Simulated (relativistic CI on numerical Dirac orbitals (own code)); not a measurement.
## Electric-dipole lines of Ds102+

These numbers are calculated, not measured: Dirac-Coulomb-Breit CI, separate exchange-only KLI orbitals for each configuration, a model potential for QED, unscaled Slater integrals (own radial code, finite nucleus).

Configurations in the expansion (outside the closed core 1s2): 2s²2p⁴, 2s2p⁵, 2p⁶, 2s²2p³3s, 2s²2p³3p, 2s²2p³3d, 2p⁵3s, 2p⁵3p, 2s2p⁴3s, 2p⁵3d, 2s²2p³4s, 2s2p⁴3p, 2s²2p³4p, 2s²2p²3s², 2s²2p³4d, 2s2p⁴3d. Levels of other configurations are missing.

```tsv
λ vac (nm)	Lower	Upper	A (s⁻¹)	gf	Branching (%)
0.03918	2s²2p⁴ ³P2 [1]	2s²2p³3d ³P°1 [84]	1.07e+16	7.40e-01	85.4
0.03919	2s²2p⁴ ³P2 [1]	2s²2p³3d ³D°2 [83]	1.05e+16	1.21e+00	94.4
0.03920	2s²2p⁴ ³P2 [1]	2s²2p³3d ³F°3 [82]	9.90e+15	1.60e+00	95.4
0.04235	2s²2p⁴ ³P2 [1]	2s²2p³4d ³D°3 [61]	4.20e+15	7.91e-01	84.3
0.05565	2s²2p⁴ ³P1 [3]	2s²2p³3d ³P°2 [111]	3.99e+15	9.27e-01	86.8
0.05569	2s²2p⁴ ¹D2 [4]	2s²2p³3d ³F°3 [110]	4.76e+15	1.55e+00	99.8
0.05573	2s2p⁵ ³P°2 [5]	2s2p⁴3d ³D3 [127]	5.81e+15	1.90e+00	79.8
0.05586	2s²2p⁴ ³P1 [3]	2s²2p³3d ³S°1 [98]	8.01e+15	1.12e+00	76.4
0.05588	2s²2p⁴ ¹D2 [4]	2s²2p³3d ¹F°3 [100]	8.98e+15	2.94e+00	97.8
0.05588	2s²2p⁴ ³P1 [3]	2s²2p³3d ³D°2 [97]	9.01e+15	2.11e+00	98.4
0.05588	2s²2p⁴ ¹D2 [4]	2s²2p³3d ¹D°2 [99]	9.14e+15	2.14e+00	96.4
0.05595	2s²2p⁴ ³P2 [1]	2s²2p³3d ³D°3 [25]	1.21e+16	3.97e+00	100.0
0.05600	2s²2p⁴ ³P2 [1]	2s²2p³3d ³D°2 [24]	5.36e+15	1.26e+00	99.9
0.05603	2s2p⁵ ¹P°1 [6]	2s2p⁴3d ¹D2 [130]	1.16e+16	2.72e+00	84.0
0.05610	2s2p⁵ ³P°2 [5]	2s2p⁴3d ³P2 [124]	9.79e+15	2.31e+00	89.5
0.05615	2s2p⁵ ³P°2 [5]	2s2p⁴3d ³D3 [122]	7.20e+15	2.38e+00	94.6
0.05617	2s²2p⁴ ¹S0 [2]	2s²2p³3d ¹P°1 [26]	7.53e+15	1.07e+00	91.1
0.11330	2s²2p⁴ ³P2 [1]	2s2p⁵ ¹P°1 [6]	1.30e+15	7.49e-01	72.6
0.15690	2s²2p³3p ³D3 [14]	2s²2p³4d ³F°4 [59]	7.70e+14	2.56e+00	98.5
0.39597	2s²2p³3s ³P°2 [7]	2s²2p³3p ³D3 [14]	1.18e+14	1.94e+00	90.4
```

Terms are leading LS components. Brackets give the number of a level in order of energy, since labels repeat. The list gives strong lines, with weight on those to low levels, without lines whose two gauges differ by over a factor of 2.5, among the lowest 144 of 307 levels, so that lines to higher ones, which can be the strongest, are missing. Levels whose partners in the same complex of configurations lie outside the list can be far off, and so can their lines. Rates are taken at the computed energies, electric ones in the length gauge.

At this charge energies of transitions that change n are usually good to better than 1 %, and those within a shell (Δn = 0) to a few per cent.

LS names give the leading component of a level, which can be under half, so a name can repeat, a term be missing and a line seem to break the LS rules.

Cost: the run behind this needed 1 s of wall time on one thread (processor not recorded).
